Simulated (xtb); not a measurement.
acetone (C$_{3}$H$_{6}$O), singlet, geometry from GFN2-xTB. Base run: GFN2-xTB in xtb 6.7.1.

Here is a job for xtb.
```
$ xtb mol.xyz --gfn 2 --json

# file mol.xyz
10

O     -0.00202356     0.00502782     1.40163302
C     -0.00028613     0.00071094     0.19819253
C     -0.00598572     1.26596943    -0.62421820
C      0.00777494    -1.27041500    -0.61510003
H      0.00018810     2.13672408     0.02569315
H     -0.00028442    -2.13648476     0.04102096
H     -0.89240581     1.29081337    -1.25420279
H      0.86770223     1.28962202    -1.27163889
H      0.89601009    -1.29976872    -1.24232811
H     -0.86404026    -1.29872071    -1.26485435
```

The base run was repeated with changes; each row names its change, and settings that it needs were set with it.

```json
[
 {"change": "base", "ΔE vs base (mEh)": "0.000", "HOMO-LUMO gap (eV)": "4.10", "dipole (D)": "3.42", "G_solv (kcal/mol)": "-", "SCF cycles": "10"},
 {"change": "alpb = acetone", "ΔE vs base (mEh)": "-9.060", "HOMO-LUMO gap (eV)": "4.11", "dipole (D)": "3.79", "G_solv (kcal/mol)": "-6.05", "SCF cycles": "10"},
 {"change": "etemp = 5000", "ΔE vs base (mEh)": "-0.546", "HOMO-LUMO gap (eV)": "4.11", "dipole (D)": "3.42", "G_solv (kcal/mol)": "-", "SCF cycles": "10"},
 {"change": "gbsa = toluene", "ΔE vs base (mEh)": "-7.813", "HOMO-LUMO gap (eV)": "4.11", "dipole (D)": "3.88", "G_solv (kcal/mol)": "-5.46", "SCF cycles": "10"},
 {"change": "etemp = 10000", "ΔE vs base (mEh)": "…", "HOMO-LUMO gap (eV)": "…", "dipole (D)": "…", "G_solv (kcal/mol)": "-", "SCF cycles": "10"},
 {"change": "file = coord", "ΔE vs base (mEh)": "0.000", "HOMO-LUMO gap (eV)": "4.10", "dipole (D)": "3.42", "G_solv (kcal/mol)": "-", "SCF cycles": "10"},
 {"change": "acc = 30", "ΔE vs base (mEh)": "0.000", "HOMO-LUMO gap (eV)": "4.10", "dipole (D)": "3.42", "G_solv (kcal/mol)": "-", "SCF cycles": "7"},
 {"change": "alpb = methanol", "ΔE vs base (mEh)": "-8.335", "HOMO-LUMO gap (eV)": "4.11", "dipole (D)": "4.03", "G_solv (kcal/mol)": "-6.21", "SCF cycles": "10"}
]
```

Q: What belongs in the gaps?

A: 
- etemp = 10000, ΔE vs base (mEh): -12.752
- etemp = 10000, HOMO-LUMO gap (eV): 4.22
- etemp = 10000, dipole (D): 3.49

ALPB and GBSA are two models with their own fitted parameters for each solvent, which aren't always the measured dielectric constant.
